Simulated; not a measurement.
Isomers of C$_{3}$H$_{7}$ClSi, relaxed with PBE0-D4/def2-TZVP; electronic energies, one conformer each and not always the lowest. Functionals use def2-TZVPP; CBS adds triple-zeta CCSD(T) − MP2 to the MP2 limit of def2-TZVPP and def2-QZVPP.

Order them by energy at frozen-core CCSD(T)/CBS, lowest first. (Estimate.)
A. `C[C@H]1C[Si@H]1Cl`
B. `[SiH3]/C=C\CCl`
C. `CC1(Cl)C[SiH2]1`
D. `C[C@H]1[SiH2][C@@H]1Cl`
E. `[SiH3]C/C=C/Cl`
F. `[SiH3][C@H]1C[C@@H]1Cl`

A (0.0 kJ/mol), E (110.8 kJ/mol), B (115.3 kJ/mol), F (139.4 kJ/mol), C (147.9 kJ/mol), D (159.8 kJ/mol).

How do PBE-D4, HF/CBS(def2), B3LYP-D4, MP2/CBS(def2) place them (kJ/mol, against `C[C@H]1C[Si@H]1Cl`)? (An estimate is asked.)

The program gave:
```json
{"isomer": "`[SiH3]C/C=C/Cl`", "PBE-D4": "112.2", "HF/CBS(def2)": "88.6", "B3LYP-D4": "99.0", "MP2/CBS(def2)": "124.3"}
{"isomer": "`[SiH3]/C=C\\CCl`", "PBE-D4": "122.5", "HF/CBS(def2)": "88.9", "B3LYP-D4": "104.2", "MP2/CBS(def2)": "131.3"}
{"isomer": "`[SiH3][C@H]1C[C@@H]1Cl`", "PBE-D4": "138.0", "HF/CBS(def2)": "124.9", "B3LYP-D4": "136.2", "MP2/CBS(def2)": "142.9"}
{"isomer": "`C[C@H]1[SiH2][C@@H]1Cl`", "PBE-D4": "152.1", "HF/CBS(def2)": "166.5", "B3LYP-D4": "156.4", "MP2/CBS(def2)": "164.4"}
{"isomer": "`CC1(Cl)C[SiH2]1`", "PBE-D4": "142.8", "HF/CBS(def2)": "159.7", "B3LYP-D4": "146.8", "MP2/CBS(def2)": "150.6"}
```

B3LYP here is the variant with VWN-RPA as its local correlation; programs differ in this.

Wall times of runs on species here (12 atoms): PBE-D4/def2-TZVPP single point (6 runs), 2.1 to 3.3 s each; B3LYP-D4/def2-TZVPP single point (6 runs), 4.1 to 7 s each; PBE0-D4/def2-TZVP relaxation (6 runs), 16 to 91 s each; PBE0-D4/def2-TZVP vibrational analysis (2 runs), 3.3 to 11 min each. They ran on 4 threads of various AMD EPYC, Arm Neoverse and Intel Xeon processors (where recorded). Some hosts were shared with other jobs. The program was a development build.
